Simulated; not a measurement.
Several settings on one geometry of tetramethylammonium bromide (C₄H₁₂BrN) (that of the charge 0 singlet, B3LYP-D4/def2-SVP). The program on 4 threads of Arm Neoverse V2 on a shared host; times are rough.

```xyz
18

C    -1.5021   -0.4306   -0.6930
N    -0.1927   -0.0553   -0.0889
C     0.9256   -0.7999   -0.7709
C    -0.1809   -0.3986    1.3782
C     0.0446    1.4248   -0.2431
H    -1.6613   -1.5095   -0.5667
H    -2.3040    0.1247   -0.1891
H    -1.4912   -0.1794   -1.7617
H     0.9187   -0.5329   -1.8359
H     1.8691   -0.4835   -0.2798
H     0.7491   -1.8765   -0.6471
H    -0.9935    0.1536    1.8683
H    -0.3393   -1.4802    1.4807
H     0.8117   -0.0954    1.7714
H    -0.7664    1.9592    0.2690
H     0.0419    1.6648   -1.3145
H     1.0294    1.6424    0.2200
Br    3.0414    0.8721    1.4032
```

Totals from different functionals, basis sets or treatments of relativity can't be compared as stabilities.

The 6-31G sets use Cartesian d functions.

Scalar relativity in a set contracted without it gives distorted totals.

The spins typed aren't always the lowest for that charge.

(1) Give the basis size and estimate the energy, ⟨S²⟩ and time of these runs.

```
run                            method  charge    state                                                                                                                                                             further keys
  1       UKS LDA (SPW92)/def2-mTZVPP      -1  doublet                                                                                                                scf: {omitted_lower_state_checks: [starts]}; forces asked
  2  RKS CAM-B3LYP-D3(BJ)-ATM/cc-pVDZ       0  singlet                                                                                                                              scf: {omitted_lower_state_checks: [starts]}
  3      UKS r2SCAN-D3(BJ)-ATM/STO-3G      -1  doublet                                                                      pseudopotentials: {relativity: scalar}; accuracy: high; scf: {omitted_lower_state_checks: [starts]}
  4                RKS revPBE0/6-31G*       0  singlet                                                                                                                            scf: {lower_state_search: full}; forces asked
  5            RKS B3LYP5/def2-mTZVPP       0  singlet  point_charges: [{charge: -1.00, position_ang: [6.746, 0.620, -0.550]}]; pseudopotentials: {relativity: none}; scf: {omitted_lower_state_checks: [starts]}; forces asked
  6        UKS RPBE-D3(BJ)-ATM/6-31G*       0  triplet                                                                                                     nuclear_model: gaussian; scf: {omitted_lower_state_checks: [starts]}
```

## Answers

(1) 
```
run  functions  energy (Eh)  ⟨S²⟩  wall time
  1        196   -2783.0083  0.75      3.3 s
  2        157   -2788.5196     –      3.4 s
  3         55   -2781.8868  0.75       14 s
  4        134   -2787.9690     –      3.2 s
  5        196   -2788.3134     –      5.5 s
  6        134   -2787.9301  2.00      4.5 s
```

The highest occupied level of an anion often lies above zero with these methods, and sets without diffuse functions describe the outer electron poorly.
